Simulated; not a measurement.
Results of a calculation; reference values are marked as such.
Md85+, 16 electrons, occupied as [Ne] 3s2 3p4. Code: a radial shooting solver on a logarithmic mesh with Libxc functionals. Model: scalar-relativistic Kohn-Sham, PBE, spin-unpolarised, spherical densities, point nucleus.

Normalised radial functions P(r) = r R(r), r in bohr:

r,1s,4s
0.0005558,2.7719,0.3591
0.0007903,3.4336,0.4410
0.001115,4.1924,0.5317
0.001572,5.0509,0.6284
0.002236,5.9932,0.7229
0.003154,6.8948,0.7913
0.004449,7.6381,0.8037
0.006275,8.0231,0.7139
0.008923,7.8054,0.4606
0.01259,6.8242,0.0212
0.01775,5.1359,-0.5605
0.02525,3.0846,-1.0789
0.03561,1.3855,-1.0936
0.05023,0.4084,-0.2536
0.07085,0.0665,1.1180
0.1007,0.0044,1.5617
0.1421,0.0001,-0.1572
0.2005,0.0000,-2.3043
0.285,0.0000,-2.0645
0.4021,0.0000,-0.6107
0.5672,0.0000,-0.0513

1s: eigenvalue -155045 eV, 0 radial nodes, <r> = 0.0118 bohr, 90 % of the charge inside 0.0220 bohr. 4s (empty): eigenvalue -7612.2 eV, 3 radial nodes at r = 0.0128, 0.0537, 0.139 bohr, <r> = 0.229 bohr, 90 % of the charge inside 0.323 bohr.

Timing: the run behind this took 0.08 s on one thread (processor not recorded).
